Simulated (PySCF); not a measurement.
**Two-photon absorption: SMILES N#CC1=C[C@H]2C=C[C@@H]1C=C2, C₉H₇N**

Geometry (Å), atoms numbered from 1 in this order:
```xyz
17

N     3.8823   -0.5326   -0.5485
C     2.7315   -0.4755   -0.4035
C     1.3294   -0.3607   -0.2197
C     0.4465   -1.3688   -0.2706
C    -0.9871   -0.9130   -0.0300
C    -1.2532    0.1714   -1.0793
C    -0.3830    1.1764   -1.0259
C     0.6706    1.0001    0.0685
C    -0.0977    0.8055    1.3766
C    -0.9676   -0.1999    1.3261
H     0.7023   -2.4113   -0.4617
H    -1.7047   -1.7398   -0.0724
H    -2.0820    0.0826   -1.7827
H    -0.3809    2.0530   -1.6748
H     1.4008    1.8153    0.1076
H     0.0840    1.4488    2.2383
H    -1.6160   -0.5233    2.1414
```

The calculation used PySCF, TDDFT CAM-B3LYP/aug-cc-pVDZ excited states, vertical, gas phase. Geometry: PBE0-D3(BJ)/def2-SVP.

(1) How strongly do the lowest singlets absorb one photon, and two photons of half the energy?

## Answers

(1) δ for parallel linear polarisation; σ at the peak of a Lorentzian of half width 0.1 eV, single beam; Ω is circular over linear.
```csv
state,E (eV),f,photon λ (nm),δ (au),σ (GM),Ω,main
S1,4.53,0.025,548,21.7,0.16,0.79,HOMO→LUMO 0.97
S2,5.10,0.000,486,0.41,0.00,1.50,"HOMO→LUMO+2 0.84, HOMO→LUMO+1 0.08"
S3,5.58,0.000,445,8.17,0.09,1.50,HOMO−2→LUMO 0.93
S4,5.82,0.002,426,13.4,0.17,1.50,HOMO→LUMO+1 0.83
S5,5.89,0.047,421,34.2,0.43,0.25,"HOMO−1→LUMO 0.76, HOMO−2→LUMO+2 0.17"
S6,6.26,0.000,396,2.29,0.03,1.50,"HOMO−1→LUMO+2 0.60, HOMO→LUMO+12 0.10"
```

Among these, the strongest one-photon state is S5, the strongest two-photon state S5, with a dipole change of 1.2 D (relaxed, norm of the difference vector).

Run time: the PySCF run behind this (17 atoms in its input) needed 2.3 min on one thread of Arm Neoverse V2. The host was shared with other jobs, which can slow a run.
